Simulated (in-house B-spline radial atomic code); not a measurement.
Ds⁴⁺. Computed with a B-spline radial atomic code. Model: all-electron spherical atom, spin shells full or empty, radial basis limit, no spin-orbit coupling, Breit or QED, empty-state partial waves extrapolated as (l+1/2)^-4, RPA, G0W0 and static COHSEX of the highest shell as one setting changes (uncorrelated shells keep exact exchange).

Configuration taken from the isoelectronic series.

In a row where one electron alone is correlated, RPA and GW hold only self-correlation.

Without the two-electron picture change, core correlation of heavy ions comes too large.

Given: element Ds; charge 4; filled core Rn; hamiltonian one-electron scalar X2C; mean-field start HSE06; highest l of empty states 9; nuclear rms radius 6.0522 fm; highest mean-field shell 7s up.

Shell: 5f 7 7, 6d 5 0, 7s 1 0 (electrons up and down).

```tsv
lowest nl shells left uncorrelated	RPA correlation energy (hartree)	G0W0 level (eV)	G0W0 minus most complete (meV)	COHSEX level (eV)
0	-10.253	-53.61	0	-55.306
1	-9.8263	-53.61	0.2	-55.306
2	-9.5722	-53.611	-0.4	-55.308
3	-8.8689	-53.61	0.5	-55.306
4	-8.6573	-53.612	-1.9	-55.311
5	-7.9926	-53.611	-0.8	-55.311
6	-6.8616	-53.605	5	-55.301
7	?	?	?	?
8	-6.0819	-53.613	-2.3	-55.324
9	-5.0344	-53.598	12.3	-55.302
10	-3.5087	-53.548	62.3	-55.231
11	-3.3575	-53.565	45.4	-55.27
12	-2.8639	-53.57	40.8	-55.293
13	-1.9754	-53.538	72	-55.222
14	-1.7905	-53.6	10.6	-55.324
15	?	?	?	?
16	-0.17065	-53.061	549.2	-54.447
17	-0.0098302	-52.433	1177.4	-53.014
```

(1) What follows for lowest nl shells left uncorrelated = 15?

(2) What follows for lowest nl shells left uncorrelated = 7?

Answers

(1) RPA correlation energy -0.48055 hartree; G0W0 level -53.245 eV; G0W0 minus most complete 365.7 meV; COHSEX level -54.737 eV.

(2) RPA correlation energy -6.6697 hartree; G0W0 level -53.614 eV; G0W0 minus most complete -3.3 meV; COHSEX level -55.32 eV.

Cost: 18 timed runs behind this needed 6 to 50 s of wall time each (median 29 s), on one thread of Arm Neoverse N1. The hosts were shared with other jobs, which can slow a run.
